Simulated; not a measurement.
The dubnium ion Db9+, 96 electrons, occupied as [Xe] 4f14 5d10 5f10 6p6 6f2 (not the ground configuration).

All-electron calculation, Dirac Kohn-Sham, LDA (Slater exchange, Perdew-Wang correlation), spin-unpolarised, spherical densities, point nucleus; open shells fill j = l - 1/2 first. Program: a radial shooting solver on a logarithmic mesh with Libxc functionals.

Energy parts (eV):
part                       energy
total                 -1081398.80
kinetic                1464390.10
electron-nucleus      -2907406.22
Hartree                 377716.86
exchange-correlation    -16099.54

Orbitals (lengths in bohr, moments of r in powers of bohr; r(90%) holds 90 % of the orbital's charge):
| orbital | occ. | eigenvalue (eV) | r(90%) | <r^2> | <1/r> |
|---|---|---|---|---|---|
| 1s1/2 | 2 | -161867.6 | 0.0208 | 0.0001744 | 161.8 |
| 2s1/2 | 2 | -32029.82 | 0.0727 | 0.002512 | 42.28 |
| 2p1/2 | 2 | -30991.09 | 0.0621 | 0.001672 | 42.01 |
| 2p3/2 | 4 | -23405.84 | 0.0784 | 0.002826 | 26.60 |
| 3s1/2 | 2 | -8537.428 | 0.177 | 0.01645 | 15.00 |
| 3p1/2 | 2 | -8071.318 | 0.169 | 0.01457 | 14.85 |
| 3p3/2 | 4 | -6263.816 | 0.199 | 0.02057 | 10.74 |
| 3d3/2 | 4 | -5577.159 | 0.177 | 0.01517 | 10.65 |
| 3d5/2 | 6 | -5245.471 | 0.185 | 0.01672 | 9.959 |
| 4s1/2 | 2 | -2462.143 | 0.368 | 0.07448 | 6.408 |
| 4p1/2 | 2 | -2245.751 | 0.367 | 0.07313 | 6.277 |
| 4p3/2 | 4 | -1743.765 | 0.424 | 0.09811 | 4.870 |
| 4d3/2 | 4 | -1416.985 | 0.423 | 0.09432 | 4.704 |
| 4d5/2 | 6 | -1331.040 | 0.438 | 0.1017 | 4.459 |
| 4f5/2 | 6 | -900.4579 | 0.425 | 0.08946 | 4.235 |
| 4f7/2 | 8 | -875.8834 | 0.432 | 0.09275 | 4.144 |
| 5s1/2 | 2 | -716.5649 | 0.723 | 0.2947 | 2.944 |
| 5p1/2 | 2 | -624.6572 | 0.746 | 0.3105 | 2.825 |
| 5p3/2 | 4 | -486.5026 | 0.860 | 0.4132 | 2.286 |
| 5d3/2 | 4 | -354.8896 | 0.935 | 0.4768 | 2.084 |
| 5d5/2 | 6 | -334.3413 | 0.971 | 0.5138 | 1.987 |
| 6s1/2 | 0 | -230.7972 | 1.45 | 1.188 | 1.343 |
| 6p1/2 | 2 | -198.0571 | 1.55 | 1.346 | 1.248 |
| 5f5/2 | 6 | -181.4692 | 1.20 | 0.7356 | 1.621 |
| 5f7/2 | 4 | -177.3952 | 1.22 | 0.7631 | 1.587 |
| 6p3/2 | 4 | -165.8081 | 1.77 | 1.777 | 1.044 |
| 6d3/2 | 0 | -123.1543 | 2.07 | 2.391 | 0.8892 |
| 6d5/2 | 0 | -119.0126 | 2.13 | 2.548 | 0.8572 |
| 7p1/2 | 0 | -92.9683 | 2.89 | 4.852 | 0.6379 |
| 7p3/2 | 0 | -82.7500 | 3.21 | 6.004 | 0.5640 |
| 6f5/2 | 2 | -76.3987 | 2.85 | 4.482 | 0.6448 |
| 6f7/2 | 0 | -75.6686 | 2.88 | 4.583 | 0.6376 |
| 7f5/2 | 0 | -46.1678 | 4.86 | 13.57 | 0.3898 |
| 7f7/2 | 0 | -45.8310 | 4.90 | 13.79 | 0.3868 |

The highest occupied level is 6f5/2 at -76.399 eV. The configuration is held as typed, so some empty levels lie below it. Summed over all electrons, <r^2> = 37.36 bohr^2, which gives a Langevin (diamagnetic) susceptibility term of -29.6 x 10^-6 cm^3/mol. The density falls to 0.001 e/bohr^3 at r = 3.38 bohr.

The calculation behind this took 0.26 s on one thread (processor not recorded).
